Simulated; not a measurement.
Species: Ac LXXXVII. Configuration: [He] 2s1 (the NIST ground configuration).

All-electron calculation, non-relativistic Kohn-Sham, PBE, spin-polarised, spherical densities, point nucleus; open shells are filled with parallel spins first (spin-orbit coupling, left out, can overturn this in heavy ions); relativity is left out, which matters for an element this heavy. Program: a radial shooting solver on a logarithmic mesh with Libxc functionals.

Energy parts (Ry):
part                       energy
total                 -17639.2267
kinetic                17639.1085
electron-nucleus      -35460.6313
Hartree                  308.3898
exchange-correlation    -126.0937

Orbitals (lengths in bohr, moments of r in powers of bohr; r(max) is where P^2 peaks):
orbital  occ.  eigenvalue (Ry)      <r>   r(max)
1s up       1        -7733.583  0.01694  0.01127
1s down     1        -7731.687  0.01694  0.01127
2s up       1        -1900.255  0.06835  0.05954

The highest occupied level is 2s up at -25854 eV. For comparison, the ionisation energy in NIST's Atomic Spectra Database is 30293.1 eV (theoretical). In exact Kohn-Sham theory the highest level is minus the ionisation energy, but local and semilocal functionals leave it too shallow, through self-interaction and a potential that decays too fast; potentials with the right tail come closer. Spin moment in Bohr magnetons: 1. The electron density at the nucleus is 4.725e+05 e/bohr^3. Summed over all electrons, <r^2> = 0.006217 bohr^2, which gives a Langevin (diamagnetic) susceptibility term of -0.00492 x 10^-6 cm^3/mol.

The run behind this took 0.03 s of wall time on one thread (processor not recorded).
